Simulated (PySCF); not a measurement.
C₄H₉FOS.
Structure used (GFN2-xTB), in Å, numbered top down from 1:
```xyz
16
C4H9FOS angstrom
C     -2.3521   -0.2541    0.2039
C     -0.8458   -0.2757    0.0003
F     -0.5673    0.2375   -1.2599
C     -0.0904    0.5323    1.0384
S      1.5907   -0.2157    1.3913
C      2.3915    0.3332   -0.1758
O      1.3899   -1.6594    1.2595
H     -2.7139    0.7717    0.2174
H     -2.8376   -0.7860   -0.6105
H     -2.6039   -0.7394    1.1417
H     -0.4678   -1.3088   -0.0014
H      0.0549    1.5611    0.7202
H     -0.6202    0.5118    1.9888
H      2.4860    1.4126   -0.1493
H      1.8048    0.0139   -1.0287
H      3.3738   -0.1261   -0.2125
```

A PySCF run (density fitting, gas phase, GFN2-xTB geometry) gave HOMO -8.63 eV, LUMO 2.69 eV, dipole 3.00 D and E = -730.893 Eh.

Problem. Which of these levels was it?
A. PBE0/def2-SVPD
B. CAM-B3LYP/pcseg-1
C. B97-D/6-311G**
D. B97-D/STO-3G
E. wB97X-D/pcSseg-1

Solution. E. It is wB97X-D/pcSseg-1. All candidates on this geometry:

| level and settings | kind | basis functions | SCF cycles | E (Eh) | HOMO (eV) | LUMO (eV) | dipole (D) |
| --- | --- | --- | --- | --- | --- | --- | --- |
| B97-D/STO-3G, fitting basis def2-qzvpp-jkfit | GGA | 48 | 13 | -722.0655 | -0.87 | 4.26 | 1.93 |
| B97-D/6-311G** | GGA | 188 | 17 | -730.9497 | -5.37 | 0.04 | 2.83 |
| PBE0/def2-SVPD | global hybrid | 225 | 14 | -730.2065 | -6.88 | 0.46 | 2.95 |
| CAM-B3LYP/pcseg-1, grid level 1, fitting basis def2-universal-jkfit | range-separated hybrid | 147 | 11 | -730.8391 | -8.09 | 1.97 | 3.00 |
| wB97X-D/pcSseg-1 | range-separated hybrid | 171 | 14 | -730.8929 | -8.63 | 2.69 | 3.00 |

The nearest other candidate, by the summed differences of HOMO and LUMO, is CAM-B3LYP/pcseg-1: its HOMO differs by +0.54 eV and its LUMO by -0.72 eV. B97-D and wB97X-D ran without the empirical dispersion term, which would shift the total energy alone. Cycle counts include a coarse-grid stage where the run had one. All basis functions are spherical, in the Pople sets too.

Wall time of the runs with 16 atoms in the input: B97-D/STO-3G indirect spin-spin coupling, 6.5 s; CAM-B3LYP/pcseg-1 NMR shielding, 14 s; wB97X-D/pcSseg-1 NMR shielding, 22 s; TDDFT PBE0/def2-SVPD, 28 s; B97-D/6-311G** indirect spin-spin coupling, 30 s. They ran on one thread of Arm Neoverse V2. The times give a sense of scale, and aren't a controlled comparison. The hosts were shared, so the times are rough.
